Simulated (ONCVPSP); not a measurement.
## How hard is this neptunium ONCV potential?

Np (Z = 93), optimised norm-conserving Vanderbilt (ONCV), made with ONCVPSP 4.0.1 (PBEsol, scalar-relativistic). Core [Xe] 4f14 5d10, reference 5f3.5 6s2 6p6 6d1.5 7s2. Waves: 6s+7s: rc 2.60 bohr, ncon 5, nbas 8, qcut 4.4 1/bohr, 2 projectors; 6p: rc 2.30 bohr, ncon 5, nbas 9, qcut 5.1 1/bohr, 3 projectors, debl 1.7 Ha; 6d: rc 3.25 bohr, ncon 4, nbas 8, qcut 4.1 1/bohr, 3 projectors, debl 3.1 Ha; 5f: rc 1.45 bohr, ncon 4, nbas 8, qcut 12.7 1/bohr, local. Local part: the f channel. Core correction: Teter function, fcfact 5.75, rcfact 1.7.

For each optimised wave give the share of its norm inside rc, the residual kinetic energy above qcut (Ha) and the cutoffs (Ha) for errors of 10, 1, 0.1 and 0.01 mHa per electron.

```csv
wave,norm inside rc,residual KE,10 mHa,1 mHa,0.1 mHa,0.01 mHa
6s,0.985,1.7e-04,5.6,8.1,13.1,24.6
7s,0.141,1.8e-04,3.5,8.0,11.5,27.2
6p,0.833,2.1e-04,7.6,11.0,20.2,47.5
p projector 2,0.083,2.1e-04,4.7,10.9,14.9,41.0
p projector 3,0.122,1.2e-03,9.4,13.4,22.7,40.1
6d,0.631,6.4e-07,3.7,5.1,6.4,7.3
d projector 2,0.155,1.6e-04,5.5,6.7,9.6,16.6
d projector 3,0.131,1.5e-02,9.3,12.1,33.4,39.0
5f,0.643,8.7e-08,45.1,55.2,63.3,69.9
```

The occupied waves need 55 Ha and 63 Ha for 1 and 0.1 mHa. Note: ghosts flagged at negative energy: s at -211.3 eV; GHOST(+) flagged for p at 37.4 eV, d at 157.0 eV. A true bound ghost makes a file unfit for plane-wave use.

Time and hardware: the ONCVPSP run behind this needed 24 s of wall time on one thread (processor not recorded).
